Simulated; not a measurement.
Reaction (formal exchange of groups at the Si–B bond): `OB[SiH2][ZnH]` + `[AlH3]` → `[AlH2][SiH2][ZnH]` + `BO`

Isolated molecules relaxed with PBE0-D4/def2-TZVP; ΔE leaves out vibrations. CCSD(T)/CBS adds triple-zeta CCSD(T) − MP2 to the extrapolated MP2 energy (def2 sets, frozen cores). This one scheme is used for every species. Functionals use def2-TZVPP. Scalar relativity is left out up to krypton. Each species was taken in one conformer, which may not be the lowest.

`OB[SiH2][ZnH]`:

Cartesian coordinates in Å:
```
O -1.901 -0.978 0.388
B -0.944 -0.127 0.828
Si 0.201 0.858 -0.506
Zn 2.195 -0.382 -0.904
H -2.366 -1.431 1.098
H -0.755 -0.020 2.015
H 0.578 2.195 0.044
H -0.505 1.088 -1.803
H 3.496 -1.204 -1.160
```

`[AlH3]`:

```xyz
4

Al    0.000    0.000    0.000
H     0.724   -1.394    0.215
H    -1.082    0.501    1.046
H     0.357    0.893   -1.261
```

`[AlH2][SiH2][ZnH]`:

Cartesian coordinates in Å:
```
Al 1.742 -0.131 0.568
Si -0.547 0.640 0.283
Zn -1.771 -0.719 -1.237
H 2.090 -1.239 1.654
H 2.896 0.384 -0.398
H -0.575 2.046 -0.227
H -1.273 0.635 1.591
H -2.562 -1.616 -2.233
```

`BO`:

```xyz
5

B     0.263   -0.136   -0.299
O    -0.760   -0.217    0.575
H     0.490   -1.110   -0.956
H     0.906    0.874   -0.397
H    -0.899    0.589    1.077
```

```tsv
level	ΔE (kJ/mol)
r2SCANh	-38.8
HF/def2-TZVPP	-36.4
```

Problem. What does CCSD(T)/CBS give? (An estimate is asked.)

Solution. The calculation gave: -38.0 kJ/mol. The listed levels differ from it by -0.8, 1.6 kJ/mol.

Problem. What do rigid-rotor, harmonic-oscillator terms from PBE0-D4/def2-TZVP frequencies (298.15 K, 1 bar) make of the CCSD(T)/CBS value? (Estimate.)

Solution. Computed: ΔZPE = +5.8 kJ/mol, ΔH = -32.0 kJ/mol, ΔS = 23 J/(mol·K), ΔG = -38.8 kJ/mol. Modes under 50 cm⁻¹ make the entropy rough.

Largest T1 diagnostic among the species: 0.016.

At CCSD(T), def2-SVP lies +3.7 kJ/mol from the extrapolated value and def2-TZVPP +0.3 kJ/mol. Leaving LDA and LC-ωPBE aside and taking each functional with its dispersion term where it has one, the values, not all of them listed here, spread over 13.8 kJ/mol, from HSE06-D4 to B97M-V. LDA lies +3.0 kJ/mol from PBE without D4.

CCSD(T)/CBS has its own doubt, a few kJ/mol, so smaller differences from it don't rank the levels.

Wall times of runs on species here (4 to 9 atoms): CCSD(T)/def2-SVP single point (2 runs), 0.15 to 0.3 s each on 2 threads; HSE06-D4/def2-TZVPP single point (2 runs), 0.4 to 0.86 s each on 2 threads; PBE0-D4/def2-TZVPP single point (4 runs), 0.35 to 2.9 s each on 2 to 4 threads; LC-wPBE/def2-TZVPP single point (2 runs), 2.4 to 2.9 s each on 4 threads; PBE0-D4/def2-TZVP relaxation (4 runs), 1.1 to 25 s each on 2 to 4 threads; PBE0-D4/def2-TZVP vibrational analysis (4 runs), 6 s to 1.8 min each on 2 to 4 threads. They ran on Arm Neoverse V1 or virtual AMD Turin (where recorded). Some hosts were shared, so the times are rough. The program was a development build.
